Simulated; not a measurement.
Isolated molecules relaxed with PBE0-D4/def2-TZVP; ΔE leaves out vibrations. CCSD(T)/CBS adds triple-zeta CCSD(T) − MP2 to the extrapolated MP2 energy (def2 sets, frozen cores). This one scheme is used for every species. DFT in def2-TZVPP. B3LYP here is the variant with VWN-RPA as its local correlation; programs differ in this. Triplets are unrestricted, without spin–orbit coupling. One conformer a species, not always the lowest.

Reaction (formal loss of a carbene): `N[SiH2]CS[SiH3]` → `[CH2]` (triplet) + `N[SiH2]S[SiH3]`

| level | ΔE (kcal/mol) | difference from CCSD(T)/CBS |
| --- | --- | --- |
| PBE-D4 | 85.5 | 1.6 |
| r2SCAN-D4 | 77.9 | -6.0 |
| PBE0-D4 | 82.9 | -1.0 |
| B3LYP-D4 | 82.7 | -1.2 |
| ωB97M-V | 84.6 | 0.7 |
| B2PLYP | 81.5 | -2.4 |
| PBE | 83.7 | -0.2 |
| PBE0 | 81.3 | -2.6 |
| B3LYP | 79.8 | -4.1 |
| MP2/def2-TZVPP | 84.0 | 0.1 |
| SCS-MP2/def2-TZVPP | 84.5 | 0.6 |
| CCSD/def2-TZVPP | 78.6 | -5.3 |
| CCSD(T)/def2-TZVPP | 81.4 | -2.5 |
| HF/def2-QZVPP | 47.7 | -36.2 |
| MP2/def2-QZVPP | 85.5 | 1.6 |
| SCS-MP2/def2-QZVPP | 86.2 | 2.3 |
| CCSD(T)/CBS | 83.9 | 0 |

Largest T1 diagnostic among the species: 0.011.

The D4 term adds +2.8 kcal/mol with B3LYP and +1.5 kcal/mol with PBE0; it sums over pairs of atoms, weighted by their polarisabilities, and B3LYP, whose exchange is more repulsive, gets the larger term. From PBE to PBE0 (25 % exact exchange), in def2-TZVPP and without D4, ΔE moves by −2.4 kcal/mol. In def2-TZVPP, CCSD(T) changes the Hartree–Fock value by +33.7 kcal/mol (the triples alone add +2.8 kcal/mol) and MP2 changes it by +36.3 kcal/mol.

CCSD(T)/CBS has its own doubt, a few kJ/mol and more with outer-core shells, so smaller differences from it don't rank the levels.

Wall-clock times of runs on species here (3 to 14 atoms): B97M-V/def2-TZVPP single point, 1.1 s on 2 threads; PBE0-D4/def2-TZVP relaxation (3 runs), 2.4 to 36 s each on 2 to 4 threads, plus one NVIDIA H100 GPU for one of the runs. They ran on AMD EPYC 7R13 or Arm Neoverse V1. The hosts and some GPUs were shared, so the times are rough. The program was a development build.
